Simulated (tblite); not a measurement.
CH9FGe2N2.
Numbering: `[CH3:1][NH:2][Ge@H:3]([F:4])[GeH2:5][NH2:6]` (hydrogens: H7, H8, H9 on C1; H10 on N2; H11 on Ge3; H12, H13 on Ge5; H14, H15 on N6)

Computed with GFN2-xTB (tblite), gas phase: L-BFGS steps from a force-field or distance-geometry start until the largest atomic force falls under 0.01 eV/Å.

Step 56: E = -577.3808 eV
```
atom  x, y, z in Å  |  force x, y, z in eV/Å
C1     -2.5366   -0.3713   -0.4422   -0.055  -0.031  -0.030
N2     -1.8298    0.4803    0.4971    0.000   0.017   0.046
Ge3    -0.0559    0.8336    0.4428    0.037   0.037   0.026
F4      0.2416    2.0964   -0.8458    0.005  -0.019   0.002
Ge5     1.5247   -0.9286    0.0638   -0.060   0.030  -0.040
N6      3.0710   -0.0159    0.2252    0.025   0.028   0.024
H7     -2.8779    0.1719   -1.3280    0.034  -0.015  -0.054
H8     -3.4096   -0.8194    0.0387    0.007  -0.008   0.036
H9     -1.8707   -1.1746   -0.7625    0.007   0.028   0.011
H10    -2.3942    1.2768    0.7641   -0.031  -0.046  -0.019
H11     0.1594    1.7381    1.6465   -0.006   0.019   0.008
H12     1.3848   -1.7064   -1.2451   -0.041   0.005  -0.010
H13     1.5433   -1.9600    1.1598   -0.006  -0.027   0.029
H14     3.0880    0.8690   -0.2644    0.070   0.006   0.007
H15     3.9575   -0.4818    0.1000    0.016  -0.024  -0.034
```

Step 57: E = -577.3818 eV
```
atom  x, y, z in Å  |  force x, y, z in eV/Å
C1     -2.5327   -0.3748   -0.4412   -0.030  -0.020  -0.016
N2     -1.8304    0.4864    0.4932   -0.002   0.022   0.048
Ge3    -0.0555    0.8388    0.4441    0.023   0.031   0.047
F4      0.2506    2.1048   -0.8361    0.004  -0.009  -0.019
Ge5     1.5182   -0.9292    0.0603   -0.015   0.058  -0.016
N6      3.0687   -0.0199    0.2251    0.007   0.012   0.008
H7     -2.8768    0.1606   -1.3297    0.015   0.005  -0.068
H8     -3.4015   -0.8278    0.0420    0.002  -0.007   0.040
H9     -1.8602   -1.1729   -0.7585    0.018   0.000   0.008
H10    -2.3999    1.2800    0.7585   -0.017  -0.050  -0.023
H11     0.1618    1.7437    1.6484   -0.014   0.005   0.004
H12     1.3755   -1.7046   -1.2490   -0.040   0.000  -0.014
H13     1.5392   -1.9582    1.1580   -0.016  -0.038   0.026
H14     3.0826    0.8665   -0.2625    0.086  -0.002   0.011
H15     3.9561   -0.4852    0.0973   -0.020  -0.007  -0.035
```

Step 58: E = -577.3828 eV
```
atom  x, y, z in Å  |  force x, y, z in eV/Å
C1     -2.5291   -0.3785   -0.4402    0.010   0.000   0.004
N2     -1.8315    0.4923    0.4903   -0.014   0.022   0.035
Ge3    -0.0552    0.8441    0.4464    0.001   0.025   0.059
F4      0.2594    2.1113   -0.8284    0.001   0.001  -0.032
Ge5     1.5115   -0.9284    0.0566    0.028   0.065   0.018
N6      3.0668   -0.0236    0.2243   -0.016   0.006  -0.006
H7     -2.8749    0.1494   -1.3320   -0.005   0.014  -0.063
H8     -3.3933   -0.8368    0.0465    0.004   0.000   0.029
H9     -1.8492   -1.1708   -0.7547    0.021  -0.025   0.010
H10    -2.4064    1.2836    0.7512    0.002  -0.054  -0.023
H11     0.1647    1.7474    1.6521   -0.021  -0.003  -0.001
H12     1.3649   -1.7016   -1.2533   -0.038  -0.003  -0.013
H13     1.5334   -1.9564    1.1573   -0.022  -0.034   0.005
H14     3.0799    0.8649   -0.2602    0.093  -0.014   0.015
H15     3.9545   -0.4888    0.0940   -0.042  -0.001  -0.037
```

**Question.** Estimate the geometry and energy of step 59. (The exact step hangs on the optimiser's Hessian estimate; all steps are aligned on step 58, rigid shifts and turns removed.)

**Answer.** E = -577.3840 eV, largest force 0.095 eV/Å
```
atom  x, y, z in Å  |  force x, y, z in eV/Å
C1     -2.5261   -0.3821   -0.4396    0.053   0.023   0.017
N2     -1.8332    0.4964    0.4886   -0.005   0.013   0.017
Ge3    -0.0555    0.8495    0.4496   -0.026   0.017   0.056
F4      0.2672    2.1152   -0.8237   -0.005   0.008  -0.034
Ge5     1.5052   -0.9252    0.0537    0.064   0.047   0.052
N6      3.0660   -0.0271    0.2238   -0.024  -0.009  -0.015
H7     -2.8711    0.1396   -1.3354   -0.028   0.019  -0.046
H8     -3.3862   -0.8439    0.0507   -0.001   0.003   0.008
H9     -1.8396   -1.1690   -0.7510    0.027  -0.057   0.011
H10    -2.4143    1.2840    0.7452    0.009  -0.033  -0.012
H11     0.1680    1.7509    1.6560   -0.031  -0.002  -0.002
H12     1.3526   -1.6966   -1.2572   -0.033  -0.002  -0.006
H13     1.5278   -1.9533    1.1571   -0.028  -0.021  -0.024
H14     3.0816    0.8633   -0.2571    0.090  -0.005   0.011
H15     3.9529   -0.4936    0.0895   -0.063  -0.001  -0.034
```

The energy changes by -0.0012 eV. The first-order estimate −F·Δx gives -0.0017 eV and the mean of the old and new forces, exact on a quadratic surface, -0.0012 eV. The step makes an angle of 75° with the force vector and moves no atom by more than 0.014 Å.

The cost below is that of the whole relaxation. The run took 1.4 s of wall time on one thread, AMD EPYC 7R43 (x86_64), shared host.
